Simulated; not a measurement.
Reaction (ligand exchange at a B–C bond): `NB(O)C=O` + NH₃ → `NB(N)O` + `C=O`

Gas-phase electronic energies from the program, PBE0-D4/def2-TZVP geometries. CBS: MP2 limit from def2 TZ/QZ plus the TZ coupled-cluster correction, frozen cores. This one scheme is used for every species. DFT in def2-TZVPP. B3LYP here is the variant with VWN-RPA as its local correlation; programs differ in this. HSE06 is defined as in plane-wave codes. One conformer a species, not always the lowest.

| level | ΔE (kJ/mol) | difference from CCSD(T)/CBS |
| --- | --- | --- |
| LDA (SPW92) | -65.3 | 3.7 |
| PBE-D4 | -60.7 | 8.3 |
| B97M-V | -68.1 | 0.9 |
| B3LYP-D4 | -68.6 | 0.4 |
| HSE06-D4 | -67.6 | 1.4 |
| BHLYP-D4 | -75.4 | -6.4 |
| CAM-B3LYP-D4 | -71.6 | -2.6 |
| ωB97M-V | -69.2 | -0.2 |
| PBE | -61.6 | 7.4 |
| revPBE | -60.8 | 8.2 |
| BLYP | -64.3 | 4.7 |
| r2SCANh | -70.5 | -1.5 |
| LC-ωPBE | -71.7 | -2.7 |
| MP2/def2-SVP | -73.7 | -4.7 |
| HF/CBS(def2) | -85.1 | -16.1 |
| CCSD/CBS(def2) | -72.0 | -3.0 |
| CCSD(T)/CBS | -69.0 | 0 |

Largest T1 diagnostic among the species: 0.015.

In def2-TZVPP, CCSD(T) changes the Hartree–Fock value by +15.7 kJ/mol (the triples alone add +3.0 kJ/mol) and MP2 changes it by +12.6 kJ/mol. Leaving LDA and LC-ωPBE aside and taking each functional with its dispersion term where it has one, the values, not all of them listed here, spread over 15.0 kJ/mol, from BHLYP-D4 to revPBE-D4. LDA lies −3.7 kJ/mol from PBE without D4. From BLYP to BHLYP (50 % exact exchange), in def2-TZVPP and without D4, ΔE moves by −12.4 kJ/mol.

CCSD(T)/CBS has its own doubt, a few kJ/mol and more with outer-core shells, so smaller differences from it don't rank the levels.

Wall times of runs on species here (4 to 9 atoms): revPBE-D4/def2-TZVPP single point (4 runs), 0.35 to 2.2 s each; LC-wPBE/def2-TZVPP single point (2 runs), 0.75 to 2.8 s each; B97M-V/def2-TZVPP single point (4 runs), 1.1 to 10 s each; PBE0-D4/def2-TZVP vibrational analysis (4 runs), 4 s to 2.1 min each. They ran on 2 to 4 threads of AMD EPYC 7R13 (where recorded). Some hosts were shared, so the times are rough. The program was a development build.
